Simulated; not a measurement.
Question: These are the eigenvalues of the occupied orbitals of an atom or ion with whole-number occupations (eV). All-electron calculation, scalar-relativistic Kohn-Sham, PBEsol, spin-polarised, spherical densities, finite nucleus; Fermi nuclear charge, rms radius of each element as measured or else 0.836 A^(1/3) + 0.57 fm. Program: a radial shooting solver on a logarithmic mesh with Libxc functionals.

1s up: -129299.6
1s down: -129299.6
2s up: -25099.71
2s down: -25098.77
2p up: -20660.53
2p down: -20659.70
3s up: -6892.172
3s down: -6891.713
3p up: -5671.301
3p down: -5670.810
3d up: -4679.185
3d down: -4678.445
4s up: -2250.637
4s down: -2249.762
4p up: -1850.059
4p down: -1849.212
4d up: -1471.251
4d down: -1470.239
4f up: -1080.187
4f down: -1079.121
5s up: -950.1103
5s down: -945.6586
5p up: -812.1999
5p down: -807.0955
5d up: -669.9743

Which element is it, and in what charge state? The configuration may be excited. Open shells, if any, are filled with parallel spins first.

Answer: Z = 96, curium, charge +25: Cm25+ in [Xe] 4f14 5d3. The list shows which subshells hold electrons but not how many an open one holds; the 1s level, -4751.7 hartree, gives Z - s = 97.5 by -(Z - s)^2/2, which with screening and relativity narrows Z to a few neighbours, and the depths of the outer levels then fix element, charge and occupations together.

Run time: the run behind this took 0.28 s on one thread (processor not recorded).
